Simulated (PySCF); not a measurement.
The aim was a calculation of water (H₂O), singlet, geometry from GFN2-xTB with PySCF with HF/6-31G.

Here is a job for PySCF.
```python
from pyscf import gto, scf

mol = gto.M(
    atom='''
O 
H  1 0.959209
H  1 0.959210 2 107.223637
''',
    basis='6-31g',
    verbose=4,
    charge=1,
)

mf = scf.RHF(mol)
mf.kernel()
```

What the program printed (banner, timings and long lists left out):

```
Traceback (most recent call last):
  File "input.py", line 3, in <module>
  File "site-packages/pyscf/gto/mole.py", line 119, in M
  File "site-packages/pyscf/gto/mole.py", line 2604, in build
  File "site-packages/pyscf/gto/mole.py", line 2392, in nelec
RuntimeError: Electron number 9 and spin 0 are not consistent
Note mol.spin = 2S = Nalpha - Nbeta, not 2S+1
```

**Question.** Diagnose this run.

**Answer.** The charge was typed as 1. The program stops before any SCF cycle: `RuntimeError: Electron number 9 and spin 0 are not consistent`. Mend: charge=0.
```diff
     basis='6-31g',
-    charge=1,
 )
```
The mended run converges to -75.98476 Eh.
